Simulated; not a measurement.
Total energies of fac-MnBr3(THF)3 (C12H24Br3MnO3) from the program at PBE-D4/def2-TZVP, gas phase (1 Eh = 27.2114 eV = 2625.5 kJ/mol). The reference geometry is relaxed at r2SCAN-D4/def2-SVP.

```
                 state                       geometry  energy (Eh)
      charge 0 quintet                      reference  -9569.06796
      charge 1 quartet                      reference  -9568.81182
      charge -1 sextet                      reference  -9569.14294
      charge -1 sextet  relaxed at r2SCAN-D4/def2-SVP  -9569.16839
 free Mn atom (sextet)                              –  -1150.72327
free Br atom (doublet)                              –  -2573.72072
 free O atom (triplet)                              –    -75.00967
 free C atom (triplet)                              –    -37.79597
 free H atom (doublet)                              –     -0.49962
```

Single mean-field runs in def2-TZVP are fitted with def2-universal-jkfit.

Other spin states of the ions weren't run at this level and may lie lower.

Question: Work out the vertical ionisation energy to the quartet.

Answer: E(charge 1 quartet) − E(charge 0 quintet) = -9568.81182 − (-9569.06796) = 0.25614 Eh = 6.97 eV. For comparison, −ε of the highest occupied level of the spin that leaves is 4.71 eV at this level, 2.26 eV less.

Question: Work out the vertical electron affinity, to the sextet.

Answer: E(charge 0 quintet) − E(charge -1 sextet) = -9569.06796 − (-9569.14294) = 0.07498 Eh = 2.04 eV. The basis lacks diffuse functions, which makes affinities too small.

Question: Give the fundamental gap IE − EA, the Mulliken electronegativity (IE + EA)/2 and the hardness (IE − EA)/2.

Answer: From the values in Eh: IE − EA = 0.25614 − 0.07498 = 0.18116 Eh = 4.93 eV; (IE + EA)/2 = 4.51 eV; (IE − EA)/2 = 2.46 eV.

Question: How much does the charge -1 sextet relax, and what is the adiabatic electron affinity?

Answer: Relaxation: -9569.14294 − (-9569.16839) = 0.02545 Eh = 0.69 eV. Adiabatic electron affinity: 0.10043 Eh = 2.73 eV, without zero-point energy. 

Question: What is the binding energy per atom against free atoms?

Answer: Atoms: 1 × (-1150.72327) + 3 × (-2573.72072) + 3 × (-75.00967) + 12 × (-37.79597) + 24 × (-0.49962) = -9562.45696 Eh. Binding: -9562.45696 − (-9569.06796) = 6.61100 Eh = 179.89 eV, or 4.18 eV for each of 43 atoms (no zero-point energy, no counterpoise term).

At PBE-D4/def2-TZVP the charge 1 quartet is spin-contaminated (final ⟨S²⟩ up to 4.03, 3.75 for a pure state). At PBE-D4/def2-TZVP the highest occupied level of the charge -1 sextet lies above zero (up to 0.46 eV). By energy differences its removal costs 2.04 eV (vertical, to the charge 0 quintet, at PBE-D4/def2-TZVP); self-interaction error and the lack of diffuse functions both raise the level.   The singlet lies 2.09 eV above the quintet at this level but is left out (an occupied level 0.44 eV above an empty one). The triplet lies 0.75 eV above the quintet at this level but is left out (at the level of its geometry, ⟨S²⟩ 2.51, where a pure state has 2.00).

Time and hardware: 4 timed runs behind this (PBE-D4/def2-TZVP single point; inputs of 43 atoms) took 7.5 to 16 s of wall time each, on one NVIDIA H100 GPU, with 2 threads of AMD EPYC 7R13. Launch command: `dft run in.yaml --threads 2 --pin off --events-out ev --progress --plain --max-ram 22528MiB --backend cuda --devices 0, --max-vram 18GiB`. The hosts and some GPUs were shared, and the program was a development build.
